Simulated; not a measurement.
Ga+, 30 electrons, occupied as [Ne] 3s2 3p5 3d10 4s2 4f1 (not the ground configuration). All-electron calculation, Dirac Kohn-Sham, RPBE, spin-unpolarised, spherical densities, finite nucleus; open shells fill j = l - 1/2 first; Fermi nuclear charge, rms radius 3.9973 fm. Program: a radial shooting solver on a logarithmic mesh with Libxc functionals.

X-ray form factor f0, the Fourier transform of the density (f0(0) = 30):

sin(theta)/lambda (1/angstrom),f0 (electrons)
0.05,28.800
0.1,27.575
0.15,26.174
0.2,24.512
0.25,22.804
0.3,21.133
0.4,18.032
0.5,15.310
0.6,13.009
0.8,9.694
1,7.767
1.25,6.448
1.5,5.605
2,4.223

Time and hardware: the run behind this took 0.17 s of wall time on one thread (processor not recorded).
